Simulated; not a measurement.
Problem. Species: No4+. Configuration: [Xe] 4f14 5d10 5f12 6s1.75 6p6 7p0.25 (fractional occupations, a model configuration). Method: Dirac Kohn-Sham, PW91, spin-unpolarised, spherical densities, point nucleus; open shells fill j = l - 1/2 first; computed with a radial shooting solver on a logarithmic mesh with Libxc functionals. Some entries of the table are withheld. Estimate them.

orbital  occ.  eigenvalue (eV)  r(max) (bohr)
1s1/2       2        -150060.8       0.006594
2s1/2       2        -29230.56        0.04101
2p1/2       2        -28255.65        0.02829
2p3/2       4        -21754.50        0.03864
3s1/2       2              (1)         0.1167
3p1/2       2        -7207.199         0.1073
3p3/2       4        -5668.840         0.1276
3d3/2       4              (2)        0.09730
3d5/2       6              (3)         0.1025
4s1/2       2        -2094.676         0.2587
4p1/2       2        -1892.157         0.2539
4p3/2       4        -1470.761         0.2920
4d3/2       4        -1161.272            (4)
4d5/2       6        -1087.579            (5)
4f5/2       6        -679.7623            (6)
4f7/2       8        -659.0475            (7)
5s1/2       2        -523.6903         0.5240
5p1/2       2        -439.4859         0.5340
5p3/2       4        -328.2415         0.6091
5d3/2       4        -207.4569         0.6415
5d5/2       6        -191.0889         0.6646
6s1/2    1.75        -111.9705          1.086
6p1/2       2         -85.7810            (8)
6p3/2       4         -66.6557            (9)
5f5/2       6         -56.7857         0.7688
5f7/2       6         -54.1828         0.7845
6d3/2       0         -37.6419           (10)
6d5/2       0         -36.0194           (11)
7s1/2       0         -35.9630          2.458
7p1/2    0.25         -29.3286          2.792
7p3/2       0         -25.7496          3.210

Solution. 
(1) 3s1/2 eigenvalue (eV): -7645.797
(2) 3d3/2 eigenvalue (eV): -5012.781
(3) 3d5/2 eigenvalue (eV): -4722.787
(4) 4d3/2 r(max) (bohr): 0.2784
(5) 4d5/2 r(max) (bohr): 0.2888
(6) 4f5/2 r(max) (bohr): 0.2400
(7) 4f7/2 r(max) (bohr): 0.2444
(8) 6p1/2 r(max) (bohr): 1.167
(9) 6p3/2 r(max) (bohr): 1.368
(10) 6d3/2 r(max) (bohr): 1.722
(11) 6d5/2 r(max) (bohr): 1.799

Run time: the run behind this took 0.2 s on one thread of AMD EPYC 7R43. The host was shared with other jobs.
